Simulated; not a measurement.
Reaction (redistribution): `COBBr` + `[SeH][SiH2]Br` → `BrBBr` + `CO[SiH2][SeH]`

Gas-phase electronic energies from the program, PBE0-D4/def2-TZVP geometries. CCSD(T)/CBS adds triple-zeta CCSD(T) − MP2 to the extrapolated MP2 energy (def2 sets, frozen cores). Functionals use def2-TZVPP. HSE06 is defined as in plane-wave codes. For Br, Se outer-core shells are correlated without core-valence functions, which leaves a few kJ/mol of doubt a bond. Scalar relativity is left out up to krypton. Each species was taken in one conformer, which may not be the lowest.

`COBBr`:

Cartesian coordinates in Å:
```
C 1.117 -0.107 0.233
O 0.007 0.620 -0.266
B -1.224 0.115 -0.255
Br -2.650 1.191 -0.957
H 1.568 0.464 1.046
H 0.818 -1.092 0.598
H 1.847 -0.220 -0.569
H -1.483 -0.971 0.169
```

`[SeH][SiH2]Br`:

Cartesian coordinates in Å:
```
Se -0.797 -1.450 0.766
Si 0.494 0.144 -0.189
Br 0.325 2.126 0.798
H -2.036 -0.834 0.272
H 0.128 0.347 -1.607
H 1.886 -0.332 -0.040
```

`BrBBr`:

Cartesian coordinates in Å:
```
Br 1.207 0.529 1.248
B -0.003 0.093 -0.138
Br -1.183 -1.377 0.012
H -0.022 0.755 -1.122
```

`CO[SiH2][SeH]`:

Z-matrix (Å, degrees):
```
C
O 1 1.411
H 1 1.096 2 111.3
H 1 1.096 2 111.6 3 121.5
H 1 1.091 2 108.1 3 -119.1
Si 2 1.639 1 122.4 3 -70.6
Se 6 2.261 2 109.9 1 -170.9
H 6 1.487 2 109.0 1 -48.8
H 6 1.486 2 111.8 1 72.8
H 7 1.469 6 92.7 2 71.4
```

```
             level  ΔE (kcal/mol)  difference from CCSD(T)/CBS
       LDA (SPW92)           18.3                          2.0
            PBE-D4           17.5                          1.2
         revPBE-D4           16.8                          0.5
           BLYP-D4           16.8                          0.5
         r2SCAN-D4           17.1                          0.8
            B97M-V           16.4                          0.1
           PBE0-D4           17.8                          1.5
        r2SCANh-D4           17.2                          0.9
        r2SCAN0-D4           17.4                          1.1
          HSE06-D4           17.8                          1.5
          BHLYP-D4           17.5                          1.2
      CAM-B3LYP-D4           17.4                          1.1
           ωB97X-V           17.1                          0.8
           ωB97M-V           17.5                          1.2
            B2PLYP           16.7                          0.4
          PBE-QIDH           17.0                          0.7
               PBE           17.8                          1.5
            revPBE           17.5                          1.2
              BLYP           17.3                          1.0
            r2SCAN           17.1                          0.8
              PBE0           17.9                          1.6
           r2SCANh           17.3                          1.0
           r2SCAN0           17.4                          1.1
             HSE06           18.0                          1.7
             BHLYP           17.6                          1.3
         CAM-B3LYP           17.6                          1.3
           LC-ωPBE           17.9                          1.6
RPA@PBE/def2-TZVPP           14.7                         -1.6
       HF/def2-SVP           20.7                          4.4
      MP2/def2-SVP           19.9                          3.6
     CCSD/def2-SVP           20.0                          3.7
     HF/def2-TZVPP           17.6                          1.3
    MP2/def2-TZVPP           15.5                         -0.8
   CCSD/def2-TZVPP           16.0                         -0.3
CCSD(T)/def2-TZVPP           15.8                         -0.5
     HF/def2-QZVPP           17.6                          1.3
SCS-MP2/def2-QZVPP           15.9                         -0.4
      HF/CBS(def2)           17.6                          1.3
     MP2/CBS(def2)           16.1                         -0.2
    CCSD/CBS(def2)           16.5                          0.2
       CCSD(T)/CBS           16.3                            0
```

Largest T1 diagnostic among the species: 0.011.

Leaving LDA and LC-ωPBE aside and taking each functional with its dispersion term where it has one, the values spread over 1.5 kcal/mol, from B97M-V to HSE06-D4. At CCSD(T), def2-SVP lies +3.6 kcal/mol from the extrapolated value and def2-TZVPP −0.5 kcal/mol.

CCSD(T)/CBS has its own doubt, a few kJ/mol and more with outer-core shells, so smaller differences from it don't rank the levels.

Wall times of runs on species here (4 to 10 atoms): BLYP-D4/def2-TZVPP single point (4 runs), 0.85 to 2.5 s each; PBE0-D4/def2-TZVPP single point (4 runs), 1.1 to 3.9 s each; B3LYP-D4/def2-TZVPP single point (4 runs), 1.6 to 6 s each; CCSD(T)/def2-SVP single point (4 runs), 1.8 to 6.5 s each; wB97M-V/def2-TZVPP single point (4 runs), 4.8 to 17 s each; PBE0-D4/def2-TZVP vibrational analysis (4 runs), 28 s to 2.2 min each. They ran on 2 to 4 threads of Arm Neoverse V1 (where recorded). Some hosts were shared, so the times are rough. The program was a development build.
